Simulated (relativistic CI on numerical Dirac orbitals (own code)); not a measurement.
Slater and spin-orbit integrals, Pu LXXI

Computed by Dirac-Coulomb-Breit CI, separate exchange-only KLI orbitals for each configuration, a model potential for QED, unscaled Slater integrals (own radial code, finite nucleus).

Slater integrals F^k, G^k are unscaled and averaged over j, outside the closed core [Ne]; ζ comes from projecting the Hamiltonian with its Breit term on Σ l·s of the shell.

- 3s2.3p6.3d6: F^2(3d,3d) = 804050, F^4(3d,3d) = 519390, ζ(3d) = 705190 cm⁻¹; <r>(3d) = 0.127, <r^2>(3d) = 0.01868 (bohr units).
- 3s2.3p5.3d7: ζ(3p) = 5.7591e+06, F^2(3d,3d) = 803300, F^4(3d,3d) = 518870, F^2(3p,3d) = 698960, G^1(3p,3d) = 743620, G^3(3p,3d) = 495210, ζ(3d) = 701300 cm⁻¹; <r>(3p) = 0.1397, <r^2>(3p) = 0.02276, <r>(3d) = 0.1271, <r^2>(3d) = 0.01871 (bohr units).
- 3s2.3p4.3d8: F^2(3p,3p) = 687810, ζ(3p) = 5.758e+06, F^2(3d,3d) = 802520, F^4(3d,3d) = 518340, F^2(3p,3d) = 698620, G^1(3p,3d) = 743670, G^3(3p,3d) = 495120, ζ(3d) = 697430 cm⁻¹; <r>(3p) = 0.1397, <r^2>(3p) = 0.02278, <r>(3d) = 0.1272, <r^2>(3d) = 0.01874 (bohr units).

(1) Give the Racah parameters of the d shell in 3s2.3p6.3d6.

Averages of the first 10 configurations, taken without configuration mixing, which lowers the lowest level and can move excited configurations by several eV; other configurations of the list can lie among them:

| Configuration | Parity | States | Average energy above the lowest level (eV) |
| --- | --- | --- | --- |
| 3s2.3p6.3d6 | even | 210 | 363.0 |
| 3s2.3p5.3d7 | odd | 720 | 1326.0 |
| 3s2.3p4.3d8 | even | 675 | 2300.3 |
| 3s.3p6.3d7 | even | 240 | 2387.2 |
| 3p6.3d8 | even | 45 | 4426.7 |
| 3s.3p5.3d8 | odd | 540 | 3347.9 |
| 3s2.3p6.3d5.4s | even | 504 | 3551.2 |
| 3s2.3p6.3d5.4p | odd | 1512 | 3957.6 |
| 3s2.3p4.3d7.4s | even | 3600 | 5463.3 |
| 3s2.3p6.3d5.4d | even | 2520 | 4332.8 |

## Answers

(1) B = F²/49 − 5F⁴/441 = 10520 cm⁻¹ and C = 35F⁴/441 = 41221 cm⁻¹.

Time and hardware: the calculation behind this took 2.4 s (wall time) on one thread (processor not recorded).
